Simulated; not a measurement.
Calculation: the program with frozen-core CCSD(T)/cc-pVTZ // B3LYP-D3(BJ)/def2-TZVP. The geometry is that of the parent before the electron was removed.

Input:
```yaml
crystal:
  periodic: [false, false, false]
  atoms:
    - { symbol: B, position_ang: [-1.110132, 0.35065, 0.013138] }
    - { symbol: C, position_ang: [0.135552, -0.575087, -0.168316] }
    - { symbol: B, position_ang: [1.381663, 0.23967, 0.195358] }
    - { symbol: O, position_ang: [2.348614, 0.897614, 0.4856] }
    - { symbol: H, position_ang: [-1.49082, 1.024286, -0.890551] }
    - { symbol: H, position_ang: [-1.6607, 0.412075, 1.065978] }
    - { symbol: H, position_ang: [0.271985, -0.908208, -1.201391] }
    - { symbol: H, position_ang: [0.123838, -1.441001, 0.500186] }
basis:
  gaussian: { orbitals: cc-pVTZ }
correlation:
  method: ccsd_t
total_charge: 1
magnetization:
  spin_polarized: true
  initial_magnetization: 1
```

Output:

```
WARN dft: RAYON_NUM_THREADS=2 ignored (pool sized by the plan → 2); use --threads N
Functional definition: HF
1017 factors; integrals over basis functions are off by at most 1.1e-3 eV
mean field evaluation 1: about -4455.6450 eV, gradient 4.7e1 eV
mean field evaluation 2: about -4455.6441 eV, gradient 4.7e1 eV
mean field evaluation 4: about -4464.0878 eV, gradient 9.3e0 eV
mean field evaluation 8: about -4464.7765 eV, gradient 2.2e0 eV
mean field evaluation 16: about -4466.5019 eV, gradient 7.7e-2 eV
mean field evaluation 32: about -4466.5498 eV, gradient 2.3e-6 eV
mean field evaluation 64: about -4464.6778 eV, gradient 8.6e-6 eV
mean field evaluation 96: about -4466.5246 eV, gradient 2.6e0 eV
mean field evaluation 128: about -4466.5020 eV, gradient 2.1e-6 eV
mean field evaluation 160: about -4465.5817 eV, gradient 3.0e0 eV
mean field evaluation 192: about -4464.8359 eV, gradient 2.6e-2 eV
mean field evaluation 224: about -4463.3575 eV, gradient 1.5e0 eV
mean field evaluation 256: about -4466.4885 eV, gradient 7.5e-1 eV
mean field evaluation 288: about -4460.3026 eV, gradient 3.5e1 eV
mean field evaluation 320: about -4461.8546 eV, gradient 5.0e0 eV
mean field evaluation 352: about -4461.3441 eV, gradient 4.2e-4 eV
mean field evaluation 384: about -4458.5957 eV, gradient 7.0e-3 eV
mean field evaluation 416: about -4458.7153 eV, gradient 3.2e0 eV
mean field evaluation 448: about -4456.7216 eV, gradient 3.3e0 eV
mean field evaluation 480: about -4460.2317 eV, gradient 2.6e0 eV
mean field evaluation 512: about -4457.7710 eV, gradient 1.3e0 eV
mean field evaluation 544: about -4458.4269 eV, gradient 1.5e-2 eV
mean field evaluation 576: about -4456.0639 eV, gradient 2.2e-2 eV
mean field evaluation 608: about -4466.5020 eV, gradient 3.0e-3 eV
mean field evaluation 640: about -4465.2666 eV, gradient 3.1e0 eV
mean field evaluation 672: about -4464.7021 eV, gradient 4.7e0 eV
mean field evaluation 704: about -4458.0616 eV, gradient 2.0e1 eV
mean field evaluation 736: about -4460.1776 eV, gradient 1.6e-2 eV
mean field evaluation 768: about -4460.1108 eV, gradient 1.8e-1 eV
mean field evaluation 800: about -4465.1185 eV, gradient 1.1e0 eV
mean field evaluation 832: about -4466.5497 eV, gradient 2.3e-2 eV
mean field evaluation 864: about -4464.8359 eV, gradient 4.5e-4 eV
mean field -4466.54976966 eV, -164.1426764989 hartree, gradient 2.3e-6 eV, S^2 0.757311; 14 other end points of the search recorded, 0 dependent functions left out
determinant -4466.54976966 eV, -164.1426764989 hartree, with singles and doubles -4481.84751633 eV, -164.7048583197 hartree
determinant -4466.50195639 eV, -164.1409193936 hartree, with singles and doubles -4481.72355872 eV, -164.7003029617 hartree
determinant -4464.83589624 eV, -164.0796928123 hartree, with singles and doubles -4481.30120342 eV, -164.6847816907 hartree
determinant -4464.67779881 eV, -164.0738828388 hartree, with singles and doubles -4481.41146983 eV, -164.6888339065 hartree
determinant -4464.55411447 eV, -164.0693375234 hartree, with singles and doubles -4479.85502152 eV, -164.6316354859 hartree
determinant -4463.92394872 eV, -164.0461793592 hartree, with singles and doubles -4480.41452667 eV, -164.6521969212 hartree
determinant -4466.54976966 eV, -164.1426764989 hartree, with singles and doubles -4481.66756152 eV, -164.6982451024 hartree
determinant -4466.50195639 eV, -164.1409193936 hartree, with singles and doubles -4481.53924917 eV, -164.6935297106 hartree
determinant -4464.83589624 eV, -164.0796928123 hartree, with singles and doubles -4481.13532802 eV, -164.6786858821 hartree
determinant -4464.67779881 eV, -164.0738828388 hartree, with singles and doubles -4481.23746360 eV, -164.6824392953 hartree
determinant -4466.54976966 eV, -164.1426764989 hartree, with singles and doubles -4481.71808102 eV, -164.7001016599 hartree
determinant -4466.50195639 eV, -164.1409193936 hartree, with singles and doubles -4481.56463390 eV, -164.6944625822 hartree
determinant -4464.83589624 eV, -164.0796928123 hartree, with singles and doubles -4481.21266974 eV, -164.6815281377 hartree
determinant -4464.67779881 eV, -164.0738828388 hartree, with singles and doubles -4481.35412951 eV, -164.6867266885 hartree
4 core orbitals not correlated
reference -4466.54976966 eV, -164.1426764989 hartree; 10, 9 occupied and 162, 163 virtual orbitals, 1017 factors
second order -13.92169287 eV of doubles, -0.00000000 eV of singles
cycle   1  -15.16830737 eV  change    4.0e-6 eV  update   3.3e-6
perturbative correction -0.60553456 eV, -0.0222529845 hartree
Total energy: -4482.32361159 eV, -164.7223544980 hartree
```

Cost: roughly 29 core-minutes.
